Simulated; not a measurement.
Polarisability of the lawrencium ion Lr2+, [Rn] 5f14 7s1, at imaginary frequency. Method: scalar-relativistic Kohn-Sham, LB94 model potential, spin-polarised, spherical densities, finite nucleus; open shells are filled with parallel spins first (spin-orbit coupling, left out, can overturn this in heavy ions); Fermi nuclear charge, rms radius 5.95 fm (estimated from 0.836 A^(1/3) + 0.57 fm); computed with a radial shooting solver on a logarithmic mesh with Libxc functionals. Response by self-consistent Sternheimer equations with the Hartree and adiabatic LDA kernel, the relativistic mass of each level held fixed and spin-orbit coupling left out.

w (hartree),alpha1(iw) (bohr^3),alpha2(iw) (bohr^5)
0.00266,19.83,318.4
0.0143,19.80,309.6
0.0360,19.60,269.7
0.0697,19.00,198.2
0.118,17.67,133.6
0.186,15.43,93.45
0.280,12.55,69.35
0.413,9.657,51.97
0.605,7.232,37.37
0.892,5.318,25.17
1.35,3.747,15.77
2.12,2.403,8.970
3.59,1.306,4.321
6.94,0.5287,1.540
17.5,0.1209,0.3044

Static values: alpha1 = 19.83 bohr^3 (2.939 angstrom^3; uncoupled 32.24), alpha2 = 318.7 bohr^5, alpha3 = 1169 bohr^7. C6 = 138.2, C8 = 5011, triple-dipole C9 = 1742 atomic units. One-pole (London) frequency 4 C6 / (3 alpha1^2) = 0.468 hartree, against 0.878 for minus the highest occupied eigenvalue.

Cost: the run behind this took 2 s (wall time) on one thread (processor not recorded).
